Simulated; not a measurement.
Isolated molecules relaxed with PBE0-D4/def2-TZVP; ΔE leaves out vibrations. CCSD(T)/CBS is the MP2 limit (def2-TZVPP, def2-QZVPP) plus CCSD(T) − MP2 in def2-TZVPP, frozen cores. This one scheme is used for every species. Functionals use def2-TZVPP. One conformer a species, not always the lowest.

Reaction (ligand exchange at the Si–C bond): `BC[SiH2]F` + `C=N` → `C=N[SiH2]F` + `BC`

```tsv
level	ΔE (kJ/mol)
LDA (SPW92)	-32.6
ωB97X-V	-34.3
r2SCANh	-35.0
CCSD/def2-SVP	-30.9
```

(1) What does CCSD(T)/CBS give? (Estimate.)

(2) What do rigid-rotor, harmonic-oscillator terms from PBE0-D4/def2-TZVP frequencies (298.15 K, 1 bar) make of the CCSD(T)/CBS value? (Best estimate.)

Largest T1 diagnostic among the species: 0.013.

## Answers

(1) Computed: -32.0 kJ/mol. The listed levels differ from it by -0.6, -2.3, -3.0, 1.1 kJ/mol.

(2) The program gave: ΔZPE = -3.1 kJ/mol, ΔH = -35.1 kJ/mol, ΔS = 0 J/(mol·K), ΔG = -35.3 kJ/mol.

Leaving LDA and LC-ωPBE aside and taking each functional with its dispersion term where it has one, the values, not all of them listed here, spread over 10.7 kJ/mol, from BHLYP-D4 to revPBE-D4. In def2-TZVPP, CCSD(T) changes the Hartree–Fock value by +15.7 kJ/mol (the triples alone add +1.5 kJ/mol) and MP2 changes it by +12.9 kJ/mol.

CCSD(T)/CBS has its own doubt, a few kJ/mol and more with outer-core shells, so smaller differences from it don't rank the levels.

Wall times of runs on species here (5 to 10 atoms): CCSD(T)/def2-SVP single point (4 runs), 0.6 to 3.1 s each; PBE0-D4/def2-TZVP vibrational analysis (4 runs), 11 s to 1.7 min each. They ran on 2 threads of Arm Neoverse V2 (where recorded). Some hosts were shared, so the times are rough. The program was a development build.
